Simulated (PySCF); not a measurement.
Finite-field polarisability of S²⁺ (sulfur, charge +2)

[Ne] 3s2 3p2, high-spin 3P determinant. Calculation: PySCF 2.14, in aug-cc-pV(T+d)Z with one added diffuse shell each of s, p, d, f type (7s6p5d3f, 71 functions); no relativity, point nucleus. Frozen: [Ne]. Energy changes in a uniform field (μhartree):

```
axis  F (au)        HF       MP2      CCSD   CCSD(T)
   x  0.0051  -100.878   -96.693   -96.246   -96.173
   x  0.0102  -403.528  -386.803  -385.011  -384.718
   y  0.0052   -99.623   -96.582   -95.487   -95.383
   y  0.0104  -398.543  -386.388  -382.005  -381.591
```

By symmetry the remaining axis equals y.

(1) Derive α along x at CCSD(T) from the two fields.

(2) And the mean polarisability at each level?

Results:

(1) With ΔE = −αF²/2 − γF⁴/24, α = −(16 ΔE(F) − ΔE(2F))/(6F²) = 7.395 bohr³.

(2) The components xx, yy, zz at CCSD(T) are 7.395, 7.055, 7.055, the third axis being equal by symmetry to one of the two computed. Means: HF 7.498, MP2 7.240, CCSD 7.175, CCSD(T) 7.168 bohr³.
